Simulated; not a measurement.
Ionisation ladder of berkelium, from Bk XLV to Bk LXVI. Each ion is in the ground configuration listed by NIST, and IE = E(next ion) - E(this ion). Calculated with a radial shooting solver on a logarithmic mesh with Libxc functionals: Dirac Kohn-Sham, exchange-only PBE, spin-unpolarised, spherical densities, finite nucleus; open shells fill j = l - 1/2 first; Fermi nuclear charge, rms radius 5.82 fm (estimated from 0.836 A^(1/3) + 0.57 fm).

species        configuration  IE, Delta-SCF (eV)  -e(HOMO) (eV)   HOMO  <r> HOMO (bohr)  IE, NIST (eV)    kind  error (eV)
Bk XLV         [Kr] 4d10 4f7              2178.4         2139.7  4f7/2            0.290           2140  theory       +38.4
Bk XLVI        [Kr] 4d10 4f6              2277.0         2237.3  4f5/2            0.283           2240  theory       +37.0
Bk XLVII       [Kr] 4d10 4f5              2356.9         2316.8  4f5/2            0.281           2320  theory       +36.9
Bk XLVIII      [Kr] 4d10 4f4              2437.9         2397.2  4f5/2            0.278           2410  theory       +27.9
Bk XLIX        [Kr] 4d10 4f3              2519.8         2478.7  4f5/2            0.276           2490  theory       +29.8
Bk L           [Kr] 4d10 4f2              2602.8         2561.1  4f5/2            0.274           2580  theory       +22.8
Bk LI          [Kr] 4d10 4f1              2686.7         2644.6  4f5/2            0.272           2670  theory       +16.7
Bk LII             [Kr] 4d10              3080.5         3042.1  4d5/2            0.298           3080  theory        +0.5
Bk LIII             [Kr] 4d9              3157.8         3119.0  4d5/2            0.296           3154  theory        +3.8
Bk LIV              [Kr] 4d8              3235.6         3196.6  4d5/2            0.294           3232  theory        +3.6
Bk LV               [Kr] 4d7              3314.0         3274.7  4d5/2            0.293           3315  theory        -1.0
Bk LVI              [Kr] 4d6              3393.0         3353.4  4d5/2            0.291           3393  theory        0.0
Bk LVII             [Kr] 4d5              3472.5         3432.7  4d5/2            0.290           3469  theory        +3.5
Bk LVIII            [Kr] 4d4              3632.7         3591.5  4d3/2            0.281           3630  theory        +2.7
Bk LIX              [Kr] 4d3              3715.3         3673.9  4d3/2            0.279           3709  theory        +6.3
Bk LX               [Kr] 4d2              3798.4         3756.7  4d3/2            0.278           3797  theory        +1.4
Bk LXI              [Kr] 4d1              3882.0         3840.1  4d3/2            0.277           3877  theory        +5.0
Bk LXII                 [Kr]              4208.1         4168.1  4p3/2            0.289           4202  theory        +6.1
Bk LXIII   [Ar] 3d10 4s2 4p5              4288.2         4248.1  4p3/2            0.288           4281  theory        +7.2
Bk LXIV    [Ar] 3d10 4s2 4p4              4368.5         4328.3  4p3/2            0.287           4365  theory        +3.5
Bk LXV     [Ar] 3d10 4s2 4p3              4448.9         4408.6  4p3/2            0.286           4445  theory        +3.9
Bk LXVI    [Ar] 3d10 4s2 4p2              4961.5         4917.0  4p1/2            0.259           4940  theory       +21.5

Reference values: NIST Atomic Spectra Database (exp. = measured, semi-emp. = semi-empirical, theory = theoretical value adopted there). The ionisation energy per charge of the ion left behind rises most, in proportion, at Bk LII ([Kr] 4d10), from 52.681 to 59.240 eV. Spin polarisation and multiplet splitting are left out, so open shells lie too high by an amount that depends on their filling.

Beside tabulated values, note that spin-unpolarised runs miss the spin-polarisation part of the exchange energy of open shells.

Time and hardware: 23 timed runs behind this took 0.08 to 0.12 s of wall time each (median 0.1 s), on one thread (processor not recorded).
